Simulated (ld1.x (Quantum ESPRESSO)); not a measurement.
Logarithmic derivatives: fermium, TM

- Element: fermium
- Generator: ld1.x (Quantum ESPRESSO) 7.5
- Type: norm-conserving Troullier–Martins (Kleinman–Bylander form)
- Functional: PBE
- Relativity: scalar-relativistic
- Frozen core: [Xe] 4f14 5d10 6s2
- Valence charge: 20
- Reference configuration: 5f12 6p6 6d0 7s1 7p0 (charge +1)
- Partial waves: 6p (bound): rc 2.70 bohr; 6d (bound, empty): rc 3.65 bohr; 5f (bound): rc 1.10 bohr; 7s (bound): rc 3.15 bohr
- Local potential: the s channel
- Core correction: a·sin(br)/r model core inside 0.75 bohr

The phase is arctan(r·u′/u) with u = r·R(r), unwrapped; energies in Ry, scanned from -4 to 5 Ry. A pole is an energy at which the radial function vanishes at the test radius. The pseudo phase is shifted by a multiple of π to meet the all-electron one at the reference energy, and phase errors are pseudo minus all-electron; the curves can meet again beyond the range given. Levels narrower than the energy grid can be missing from the lists of poles. n/a: not evaluated, since a narrow level or a reset projector energy made the automatic matching unsafe.

```json
{"channel": "s", "radius (bohr)": "3.96", "reference energy (Ry)": "-0.70", "poles, all-electron": "-0.10, 3.70", "poles, pseudo": "-0.12, 2.80", "unbroken range about the reference energy with phases within 0.05 rad": "below 0.8", "phase error 1 Ry above the reference energy (rad)": "-0.010"}
{"channel": "p", "radius (bohr)": "3.96", "reference energy (Ry)": "-2.33", "poles, all-electron": "-2.32, 0.94", "poles, pseudo": "-2.32, 1.31", "unbroken range about the reference energy with phases within 0.05 rad": "below -0.7", "phase error 1 Ry above the reference energy (rad)": "+0.005"}
{"channel": "d", "radius (bohr)": "3.96", "reference energy (Ry)": "-0.46", "poles, all-electron": "-0.18, 2.62", "poles, pseudo": "-0.18, 3.00", "unbroken range about the reference energy with phases within 0.05 rad": "below 0.6", "phase error 1 Ry above the reference energy (rad)": "+0.039"}
{"channel": "f", "radius (bohr)": "3.96", "reference energy (Ry)": "-0.87", "poles, all-electron": "1.65", "poles, pseudo": "2.19", "unbroken range about the reference energy with phases within 0.05 rad": "n/a", "phase error 1 Ry above the reference energy (rad)": "n/a"}
```

Phases in the s channel:

```tsv
E (Ry)	all-electron	pseudo
-4.00	1.428	1.428
-3.52	1.415	1.415
-3.04	1.398	1.398
-2.56	1.373	1.373
-2.08	1.334	1.333
-1.60	1.254	1.253
-1.12	0.965	0.963
-0.64	-1.088	-1.088
-0.16	-1.551	-1.554
0.32	-1.684	-1.695
0.80	-1.818	-1.865
1.28	-2.191	-2.722
1.76	-3.946	-4.385
2.24	-4.476	-4.610
2.72	-4.606	-4.700
3.20	-4.669	-4.772
3.68	-4.711	-4.884
4.16	-4.747	-5.607
4.64	-4.785	-7.603
```

Run time: the calculation behind this needed 3.1 s of wall time on one thread (processor not recorded).
